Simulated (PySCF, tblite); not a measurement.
Isomers of C3H10N2Si. All values are computed: GFN2-xTB (tblite) harmonic vibrations without scaling, gas phase. The method is semi-empirical: single wavenumbers can be off by several per cent or more. Modes of hydrogen on silicon can be 10 to 20 % off. One conformer each.

Electronic energies: PBE0/pcSseg-1 single points on the GFN2-xTB geometries (PySCF, gas phase).

| SMILES | electronic energy, lowest = 0 (kJ/mol) |
| --- | --- |
| N[C@H]1CN[SiH2]C1 | 12.1 |
| CN[SiH]1CNC1 | 106.4 |
| CN1CCN[SiH2]1 | 0.0 |
| [H]/N=C/CN(C)[SiH3] | 128.1 |
| [SiH3][C@H]1CCNN1 | 209.6 |
| C=N[SiH2]CNC | 137.8 |

Task: How do GFN2-xTB zero-point energies change the relative energies?

Result: 
```json
{"SMILES": "CN1CCN[SiH2]1", "ZPE (kJ/mol)": "343.4", "of it from modes above 1550 cm⁻¹": "169.2", "electronic (kJ/mol)": "0.0", "with ZPE, lowest = 0 (kJ/mol)": "0.0", "lowest mode (cm⁻¹)": "116", "rings": "1"}
{"SMILES": "N[C@H]1CN[SiH2]C1", "ZPE (kJ/mol)": "344.6", "of it from modes above 1550 cm⁻¹": "185.4", "electronic (kJ/mol)": "12.1", "with ZPE, lowest = 0 (kJ/mol)": "13.2", "lowest mode (cm⁻¹)": "109", "rings": "1"}
{"SMILES": "CN[SiH]1CNC1", "ZPE (kJ/mol)": "344.6", "of it from modes above 1550 cm⁻¹": "177.4", "electronic (kJ/mol)": "106.4", "with ZPE, lowest = 0 (kJ/mol)": "107.7", "lowest mode (cm⁻¹)": "68", "rings": "1"}
{"SMILES": "[H]/N=C/CN(C)[SiH3]", "ZPE (kJ/mol)": "328.6", "of it from modes above 1550 cm⁻¹": "175.0", "electronic (kJ/mol)": "128.1", "with ZPE, lowest = 0 (kJ/mol)": "113.3", "lowest mode (cm⁻¹)": "64", "rings": "0"}
{"SMILES": "C=N[SiH2]CNC", "ZPE (kJ/mol)": "332.1", "of it from modes above 1550 cm⁻¹": "179.7", "electronic (kJ/mol)": "137.8", "with ZPE, lowest = 0 (kJ/mol)": "126.5", "lowest mode (cm⁻¹)": "49", "rings": "0"}
{"SMILES": "[SiH3][C@H]1CCNN1", "ZPE (kJ/mol)": "337.5", "of it from modes above 1550 cm⁻¹": "167.5", "electronic (kJ/mol)": "209.6", "with ZPE, lowest = 0 (kJ/mol)": "203.7", "lowest mode (cm⁻¹)": "55", "rings": "1"}
```

The zero-point energies span 16.0 kJ/mol, from `[H]/N=C/CN(C)[SiH3]` to `CN[SiH]1CNC1`. The order is unchanged.

Task: And how do the electronic energies of GFN2-xTB itself compare?

Result: `CN1CCN[SiH2]1` 0.0; `N[C@H]1CN[SiH2]C1` 97.4; `CN[SiH]1CNC1` 212.6; `[H]/N=C/CN(C)[SiH3]` 154.7; `C=N[SiH2]CNC` 220.8; `[SiH3][C@H]1CCNN1` 228.4 kJ/mol, lowest = 0. Against the energies above, taken from the same isomer `CN1CCN[SiH2]1`, the largest difference is 106.2 kJ/mol.

Task: What do entropy and thermal enthalpy add at 298.15 K and 1 bar (rigid rotor, harmonic oscillator, one conformer each)?

Result: 
```tsv
SMILES	point group	symmetry number	S (J/(mol K))	H − H(0) (kJ/mol)	ZPE + H − H(0) − TS (kJ/mol)
CN1CCN[SiH2]1	C1	1	347.1	22.03	262.0
N[C@H]1CN[SiH2]C1	C1	1	344.8	21.79	263.6
CN[SiH]1CNC1	C1	1	369.1	24.09	258.7
[H]/N=C/CN(C)[SiH3]	C1	1	373.4	24.99	242.3
C=N[SiH2]CNC	C1	1	388.8	26.24	242.4
[SiH3][C@H]1CCNN1	C1	1	353.1	21.78	254.0
```

Wall time of the runs with 16 atoms in the input: PBE0/pcSseg-1 NMR shielding in PySCF (6 runs), 23 to 44 s each. They ran on one thread of Arm Neoverse N1 or Arm Neoverse V1. The times give a sense of scale. The hosts were shared, so the times are rough.
